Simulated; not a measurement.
Geometry (Å), basis 6-31G:
```xyz
4

O     -0.72577    -1.24572    -0.07856
S     -0.02068     0.02563     0.22553
O     -0.67628     1.22534    -0.35484
O      1.44342    -0.03088    -0.01767
```

Output of a run of the program:

```
WARN dft: RAYON_NUM_THREADS=1 ignored (pool sized by the plan → 1); use --threads N
Functional definition: HF
integrals: 0.01 GiB planned
374 factors; integrals over basis functions are off by at most 1.1e-4 eV
mean field: 0.11 GiB planned
mean field evaluation 1: about -16912.8809 eV, gradient 2.9e1 eV
mean field evaluation 2: about -16913.2704 eV, gradient 2.9e1 eV
mean field evaluation 4: about -16918.0985 eV, gradient 2.6e0 eV
mean field evaluation 8: about -16918.1669 eV, gradient 1.0e-3 eV
mean field evaluation 16: about -16912.8803 eV, gradient 2.9e1 eV
mean field evaluation 32: about -16915.2694 eV, gradient 9.0e-2 eV
mean field evaluation 64: about -16915.2184 eV, gradient 1.1e0 eV
mean field -16918.16694656 eV, -621.7311677408 hartree, gradient 2.7e-6 eV, S^2 0.776924; 2 other end points of the search recorded, 0 dependent functions left out
determinant -16918.16694656 eV, -621.7311677408 hartree, with singles and doubles -16930.13757864 eV, -622.1710803557 hartree
determinant -16915.26975671 eV, -621.6246979773 hartree, with singles and doubles -16927.56474928 eV, -622.0765306204 hartree
determinant -16914.73837348 eV, -621.6051700040 hartree, with singles and doubles -16926.95159555 eV, -622.0539976365 hartree
8 core orbitals not correlated
reference -16918.16694656 eV, -621.7311677408 hartree; 13, 12 occupied and 19, 20 virtual orbitals, 374 factors
second order -12.12055356 eV of doubles, -0.00000000 eV of singles
coupled cluster: 0.08 GiB planned
cycle   1  -11.97052532 eV  change    1.1e-4 eV  update   1.1e-3
cycle   2  -11.97038586 eV  change    1.4e-4 eV  update   7.4e-4
cycle   3  -11.96998485 eV  change    4.0e-4 eV  update   2.9e-4
cycle   4  -11.97039857 eV  change   -4.1e-4 eV  update   8.1e-5
cycle   5  -11.97048513 eV  change   -8.7e-5 eV  update   1.6e-5
cycle   6  -11.97050342 eV  change   -1.8e-5 eV  update   5.6e-6
perturbative correction -0.37584143 eV, -0.0138119177 hartree
Total energy: -16930.51329141 eV, -622.1848875453 hartree
```

Q: Write an input that produces this run.

A: Several could match; the one computed here: 
Input:
```yaml
crystal:
  periodic: [false, false, false]
  atoms:
    - {symbol: O, position_ang: [-0.72576827, -1.24571506, -0.07855872]}
    - {symbol: S, position_ang: [-0.02068496, 0.02563040, 0.22553294]}
    - {symbol: O, position_ang: [-0.67627828, 1.22533825, -0.35483931]}
    - {symbol: O, position_ang: [1.44341647, -0.03088397, -0.01766786]}
basis:
  gaussian:
    orbitals: 6-31G
total_charge: -1
magnetization: {spin_polarized: true, initial_magnetization: 1}
correlation: {method: ccsd_t, electrons: outside_noble_gas}
```
